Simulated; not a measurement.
Consider the ligand exchange at a Zn–F bond: `[BH2][Zn][F]` + `[SiH3]S` → `[BH2][Zn][S][SiH3]` + H–F.

Isolated molecules relaxed with PBE0-D4/def2-TZVP; ΔE leaves out vibrations. CBS: MP2 limit from def2 TZ/QZ plus the TZ coupled-cluster correction, frozen cores. This one scheme is used for every species. DFT in def2-TZVPP. Scalar relativity is left out up to krypton. One conformer a species, not always the lowest.

`[BH2][Zn][F]`:

```xyz
5

B     0.093   -0.862   -0.294
Zn   -0.114    1.053    0.359
F    -0.294    2.710    0.923
H     0.378   -1.108   -1.428
H    -0.064   -1.793    0.440
```

`[SiH3]S`:

Cartesian coordinates in Å:
```
Si -0.105 0.101 0.507
S 1.100 -0.120 -1.244
H -1.133 1.159 0.334
H 0.846 0.489 1.576
H -0.783 -1.170 0.869
H 0.075 -0.460 -2.042
```

`[BH2][Zn][S][SiH3]`:

Cartesian coordinates in Å:
```
B 0.720 2.639 0.303
Zn -0.339 0.918 0.681
S -1.487 -0.893 1.109
Si -0.446 -2.041 -0.344
H 0.529 3.647 0.920
H 1.563 2.688 -0.546
H -1.376 -2.555 -1.381
H 0.248 -3.192 0.289
H 0.588 -1.210 -1.032
```

H–F:

Cartesian coordinates in Å:
```
F -0.056 -0.260 0.375
H 0.056 0.260 -0.375
```

(1) Is it downhill or uphill in electronic energy at CCSD(T)/CBS, and by how much? (Best estimate.)

(2) What do these levels give: BLYP-D4, PBE0-D4, r2SCANh-D4, CAM-B3LYP-D4, ωB97X-V, ωB97M-V, BLYP, LC-ωPBE, HF/def2-TZVPP, CCSD(T)/def2-TZVPP, MP2/def2-QZVPP, HF/CBS(def2)? (Estimate.)

Largest T1 diagnostic among the species: 0.016.

## Answers

(1) The calculation gave: Downhill: ΔE = -24.4 kJ/mol.

(2) Computed: BLYP-D4 -4.7, PBE0-D4 -27.0, r2SCANh-D4 -21.1, CAM-B3LYP-D4 -6.2, ωB97X-V -11.7, ωB97M-V -17.0, BLYP 5.4, LC-ωPBE -11.2, HF/def2-TZVPP -9.8, CCSD(T)/def2-TZVPP -21.3, MP2/def2-QZVPP -27.4, HF/CBS(def2) -4.8 kJ/mol.

From PBE to PBE0 (25 % exact exchange), in def2-TZVPP and without D4, ΔE moves by −8.5 kJ/mol. At CCSD(T), def2-SVP lies +12.0 kJ/mol from the extrapolated value and def2-TZVPP +3.1 kJ/mol. Leaving LDA and LC-ωPBE aside and taking each functional with its dispersion term where it has one, the values, not all of them listed here, spread over 23.1 kJ/mol, from PBE-QIDH to BLYP-D4. LDA lies −9.6 kJ/mol from PBE without D4.

Wall-clock times of runs on species here (2 to 9 atoms): CCSD(T)/def2-SVP single point (2 runs), 0.15 to 0.45 s each on 2 threads; CAM-B3LYP-D4/def2-TZVPP single point (4 runs), 0.2 to 4.2 s each on 2 to 4 threads; B3LYP-D4/def2-TZVPP single point (4 runs), 0.25 to 5.5 s each on 2 to 4 threads; CCSD(T)/def2-TZVPP single point (2 runs), 0.25 to 8 s each on 2 threads; MP2/def2-QZVPP single point, 5.5 s on 2 threads; PBE0-D4/def2-TZVP vibrational analysis (4 runs), 1.2 s to 1.9 min each on 2 to 4 threads. They ran on AMD EPYC 7B13 or Arm Neoverse V2 (where recorded). Some hosts were shared with other jobs. The program was a development build.
